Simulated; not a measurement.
Reaction (ligand exchange at a B–C bond): `CBCBO` + `O[SiH2][SiH3]` → `OBO[SiH2][SiH3]` + `CBC`

Gas-phase electronic energies from the program, PBE0-D4/def2-TZVP geometries. CBS: MP2 limit from def2 TZ/QZ plus the TZ coupled-cluster correction, frozen cores. DFT in def2-TZVPP. One conformer a species, not always the lowest.

```json
{"level": "ωB97M-V", "ΔE (kJ/mol)": "-125.5"}
{"level": "PBE0", "ΔE (kJ/mol)": "-120.1"}
{"level": "HF/def2-TZVPP", "ΔE (kJ/mol)": "-142.4"}
{"level": "CCSD(T)/def2-TZVPP", "ΔE (kJ/mol)": "-125.5"}
```

**Question.** What does CCSD(T)/CBS give? (Estimate.)

**Answer.** The calculation gave: -123.8 kJ/mol. The listed levels differ from it by -1.7, 3.7, -18.6, -1.7 kJ/mol.

Largest T1 diagnostic among the species: 0.013.

In def2-TZVPP, CCSD(T) changes the Hartree–Fock value by +16.9 kJ/mol (the triples alone add +2.0 kJ/mol) and MP2 changes it by +18.0 kJ/mol. From PBE to PBE0 (25 % exact exchange), in def2-TZVPP and without D4, ΔE moves by −4.2 kJ/mol.

CCSD(T)/CBS has its own doubt, a few kJ/mol and more with outer-core shells, so smaller differences from it don't rank the levels.

Wall-clock times of runs on species here (9 to 13 atoms): PBE0-D4/def2-TZVPP single point (4 runs), 2.6 to 3 s each; PBE0-D4/def2-TZVP vibrational analysis (3 runs), 80 s to 2.8 min each. They ran on 2 to 4 threads of various AMD EPYC, Arm Neoverse and Intel Xeon processors (where recorded). Some hosts were shared with other jobs. The program was a development build.
